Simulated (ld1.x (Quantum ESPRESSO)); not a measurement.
Ta ultrasoft: all-electron and pseudo phase curves

* Element: tantalum (Ta)
* Generator: ld1.x (Quantum ESPRESSO) 7.5
* Type: ultrasoft
* Functional: PBEsol
* Relativity: fully relativistic
* Frozen core: [Xe] 4f14
* Valence charge: 5
* Reference configuration: 5d3 6s2 6p0
* Partial waves: 6s (bound): rcut 2.25, rcutus 2.55 bohr; 6s channel at 0.2 Ry: rcut 2.25, rcutus 2.55 bohr; 6p (bound, empty): rcut 3.60, rcutus 3.90 bohr; 6p channel at 0.25 Ry: rcut 3.60, rcutus 3.90 bohr; 5d (bound): rcut 1.45, rcutus 2.00 bohr; 5d channel at 0.15 Ry: rcut 1.45, rcutus 2.00 bohr
* Local potential: all-electron potential smoothed inside 1.50 bohr (lloc = -1)
* Core correction: none
* Augmentation charge: PSQ, radius 1.30 bohr

Open shells are filled in proportion to 2j + 1 (rel_dist='average').

The phase is arctan(r·u′/u) with u = r·R(r), unwrapped; energies in Ry, scanned from -2 to 5 Ry. A pole is an energy at which the radial function vanishes at the test radius. The pseudo phase is shifted by a multiple of π to meet the all-electron one at the reference energy, and phase errors are pseudo minus all-electron; the curves can meet again beyond the range given. Levels narrower than the energy grid can be missing from the lists of poles.

**Question.** For each channel, where are the poles, and over which energies does the pseudopotential scatter like the atom?

**Answer.**

| channel | radius (bohr) | reference energy (Ry) | poles, all-electron | poles, pseudo | unbroken range about the reference energy with phases within 0.05 rad | phase error 1 Ry above the reference energy (rad) |
| --- | --- | --- | --- | --- | --- | --- |
| s | 4.22 | -0.40 | -0.07, 2.88 | -0.07, 2.76, 4.16 | below 3.2 | -0.000 |
| p1/2 | 4.22 | -0.12 | 0.49, 3.60 | 0.49, 3.17 | below 1.6 | -0.001 |
| p3/2 | 4.22 | -0.09 | 0.67, 3.91 | 0.67, 3.30 | below 1.7 | -0.001 |
| d3/2 | 4.22 | -0.29 | -0.22, 1.88 | -0.22, 1.88 | below 3.3 | -0.000 |
| d5/2 | 4.22 | -0.25 | -0.16, 1.94 | -0.16, 1.94 | below 3.4 | -0.000 |

Note: ghost states, extra bound levels that the all-electron valence spectrum of the same l lacks: s at -152.6 eV, p1/2 at -128.6 eV, p3/2 at -119.9 eV. A true bound ghost makes a file unfit for plane-wave use.

Phases in the s channel:

```tsv
E (Ry)	all-electron	pseudo
-2.00	1.380	1.380
-1.52	1.337	1.337
-1.04	1.234	1.233
-0.56	0.258	0.258
-0.08	-1.566	-1.566
0.40	-1.760	-1.760
0.88	-2.061	-2.062
1.36	-3.847	-3.860
1.84	-4.501	-4.507
2.32	-4.636	-4.644
2.80	-4.703	-4.718
3.28	-4.753	-4.808
3.76	-4.808	-7.567
4.24	-4.899	-7.871
4.72	-5.215	-7.949
```

Time and hardware: the run behind this took 3.2 s of wall time on one thread (processor not recorded).
